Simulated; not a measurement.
The numbers below are computed, except where a source is named.
Ionisation ladder of gallium, from Ga to Ga21+. Each ion is in the ground configuration listed by NIST, and IE = E(next ion) - E(this ion). Code: a radial shooting solver on a logarithmic mesh with Libxc functionals. Model: scalar-relativistic Kohn-Sham, PBE, spin-polarised, spherical densities, finite nucleus; open shells are filled with parallel spins first; Fermi nuclear charge, rms radius 3.9973 fm.

| species | configuration | E (hartree) | IE, Delta-SCF (eV) | -e(HOMO) (eV) | HOMO | <r> HOMO (bohr) | IE, NIST (eV) | kind | error (eV) |
|---|---|---|---|---|---|---|---|---|---|
| Ga | [Ar] 3d10 4s2 4p1 | -1943.93399 | 5.873 | 2.870 | 4p up | 3.38 | 5.999 | exp. | -0.127 |
| Ga+ | [Ar] 3d10 4s2 | -1943.71818 | 20.790 | 16.332 | 4s | 2.22 | 20.515 | exp. | +0.275 |
| Ga2+ | [Ar] 3d10 4s1 | -1942.95414 | 31.609 | 26.694 | 4s up | 2.07 | 30.726 | exp. | +0.883 |
| Ga3+ | [Ar] 3d10 | -1941.79252 | 63.554 | 52.485 | 3d | 0.787 | 63.24 | exp. | +0.313 |
| Ga4+ | [Ar] 3d9 | -1939.45697 | 87.270 | 75.041 | 3d down | 0.746 | 86.0 | semi-emp. | +1.260 |
| Ga5+ | [Ar] 3d8 | -1936.24985 | 113.12 | 99.872 | 3d down | 0.712 | 113 | theory | +0.4 |
| Ga6+ | [Ar] 3d7 | -1932.09265 | 140.88 | 126.72 | 3d down | 0.683 | 141 | theory | +0.1 |
| Ga7+ | [Ar] 3d6 | -1926.91530 | 170.36 | 155.37 | 3d down | 0.657 | 170 | theory | +0.5 |
| Ga8+ | [Ar] 3d5 | -1920.65479 | 211.25 | 194.72 | 3d up | 0.624 | 211 | theory | +0.3 |
| Ga9+ | [Ar] 3d4 | -1912.89140 | 245.45 | 228.11 | 3d up | 0.603 | 244 | theory | +1.4 |
| Ga10+ | [Ar] 3d3 | -1903.87145 | 281.20 | 263.10 | 3d up | 0.585 | 280 | theory | +1.2 |
| Ga11+ | [Ar] 3d2 | -1893.53743 | 318.43 | 299.61 | 3d up | 0.569 | 319 | theory | -0.6 |
| Ga12+ | [Ar] 3d1 | -1881.83533 | 357.02 | 337.55 | 3d up | 0.553 | 356 | theory | +1.0 |
| Ga13+ | [Ar] | -1868.71516 | 473.07 | 454.54 | 3p | 0.576 | 471 | semi-emp. | +1.9 |
| Ga14+ | [Ne] 3s2 3p5 | -1851.33032 | 510.46 | 491.83 | 3p down | 0.568 | 508.8 | semi-emp. | +1.7 |
| Ga15+ | [Ne] 3s2 3p4 | -1832.57135 | 547.77 | 529.27 | 3p down | 0.560 | 548 | semi-emp. | -0.5 |
| Ga16+ | [Ne] 3s2 3p3 | -1812.44118 | 598.22 | 578.30 | 3p up | 0.550 | 600 | semi-emp. | -1.6 |
| Ga17+ | [Ne] 3s2 3p2 | -1790.45713 | 638.34 | 618.36 | 3p up | 0.542 | 640 | semi-emp. | -1.7 |
| Ga18+ | [Ne] 3s2 3p1 | -1766.99849 | 678.27 | 658.48 | 3p up | 0.535 | 677 | semi-emp. | +1.3 |
| Ga19+ | [Ne] 3s2 | -1742.07260 | 765.53 | 747.03 | 3s | 0.540 | 766 | semi-emp. | -0.2 |
| Ga20+ | [Ne] 3s1 | -1713.93994 | 810.13 | 791.34 | 3s up | 0.534 | 807.31 | semi-emp. | +2.8 |
| Ga21+ | [Ne] | -1684.16830 | 2018.5 | 1960.5 | 2p | 0.186 | 2010 | semi-emp. | +8.5 |

Reference values: NIST Atomic Spectra Database (exp. = measured, semi-emp. = semi-empirical, theory = theoretical value adopted there). Errors are taken from the NIST values before rounding. The ionisation energy per charge of the ion left behind rises most, in proportion, at Ga21+ ([Ne]), from 38.578 to 91.752 eV. Against the entries that are not theoretical the mean signed error is +0.4 % and the largest +2.9 %. Open shells are spherical and high-spin; term and fine-structure splittings are not resolved.

Cost: 23 timed runs behind this took 0.08 to 0.21 s of wall time each (median 0.14 s), on one thread (processor not recorded).
